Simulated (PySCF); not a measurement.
Work out the structure from these simulated measurements.

Formula: C3H12OSi2.

* Triplet: lowest triplet excitation (Tamm–Dancoff): 7.11 eV [TDA wB97X-D/def2-SVPD]
* Rotational structure: rotational constants A, B, C: 2.479, 1.585, 1.036 GHz [PBE0-D3(BJ)/def2-SVP]
* XPS: Si2p3/2 106.8, Si2p3/2 107.4, C1s 290.0, C1s 290.1, C1s 290.6, O1s 537.5, Si1s 1846.7, Si1s 1847.3 eV [ΔSCF SCAN, pcX-2 on the ionised atom, pcseg-1 elsewhere, spin-free X2C, 2p3/2 from a spin–orbit splitting computed afterwards within the 2p shell]
* Dipole: 0.98 D [wB97X-D/def2-SVPD]
* Valence photoelectron: vertical ionisation energy: 9.92 eV [ΔSCF wB97X-D/def2-SVPD]
* 13C NMR: chemical shifts (computed TMS as zero) by class: 12.4 (1 C), 9.2 (1 C), -0.2 (1 C) ppm [GIAO PBE0/pcSseg-1]

The electronic properties come from PySCF, for the isolated species, density fitting. Levels stand in brackets. One conformer (not necessarily the lowest) at the PBE0-D3(BJ)/def2-SVP geometry, without solvent, vibrations or thermal averaging. NMR classes are plain means over equivalent atoms (diastereotopic ones count apart unless rotation or inversion swaps them), as if these changed places fast.

Task: Propose a structure and show how it fits.

Result: Numbering: `[CH3:1][CH2:2][Si@H:3]([CH3:4])[O:5][SiH3:6]`. Its formula, C3H12OSi2, gives 0 degrees of unsaturation, so no ring and no π bond. 3 carbons fall into 3 classes; from least to most shielded: sp3 carbon bound to silicon [C2] (12.4 ppm), methyl carbon [C1] (9.2 ppm), Si-methyl carbon [C4] (-0.2 ppm). The core levels belong to: Si2p3/2 106.8 eV, oxygen-bound silicon [Si3]; Si2p3/2 107.4 eV, oxygen-bound silicon [Si6]; C1s 290.0 eV, sp3 carbon bound to silicon [C2]; C1s 290.1 eV, Si-methyl carbon [C4]; C1s 290.6 eV, methyl carbon [C1]; O1s 537.5 eV, siloxane oxygen [O5]; Si1s 1846.7 eV, oxygen-bound silicon [Si3]; Si1s 1847.3 eV, oxygen-bound silicon [Si6]. The first electron is taken from the HOMO, whose largest Löwdin shares are 0.26 on the sp3 carbon bound to silicon, 0.18 on the siloxane oxygen, 0.15 on an oxygen-bound silicon and 0.07 on the methyl carbon. The optimised geometry has point group C1 and is an asymmetric top. Structure: `CC[Si@H](C)O[SiH3]`. Computed isomers that give other values at the same levels: `CO[C@@H]([SiH3])C[SiH3]` (vertical ionisation energy: 9.12 eV); `C[Si](C)(C)O[SiH3]` (rotational constant A: 3.031 GHz; this holds for the one conformer computed); `CC[Si@H]([SiH3])OC` (13C chemical shifts (computed TMS as zero) by class: 58.5 (1 C), 15.3 (1 C), 11.9 (1 C) ppm). The assignments are read from this structure; whether some other isomer fits the data as well wasn't checked. The mirror image fits equally.

The values belong to the conformer `[CH3:1][CH2:2][Si@H:3]([CH3:4])[O:5][SiH3:6]`: C1–C2–Si3–C4 175°, C2–Si3–O5–Si6 -77°.

Cost: 7 timed runs behind this (inputs of 18 atoms) took 20 s to 3.3 min of wall time each (median 1.7 min), on one thread (processor not recorded). Among them: PBE0/pcSseg-1 NMR shielding (2 runs), 20 to 36 s each; TDDFT wB97X-D/def2-SVPD (2 runs), 1.7 to 3.3 min each; PBE0-D3(BJ)/def2-SVP geometry optimisation (2 runs), 1.8 to 3.3 min each. Each time covers all that its run computed.
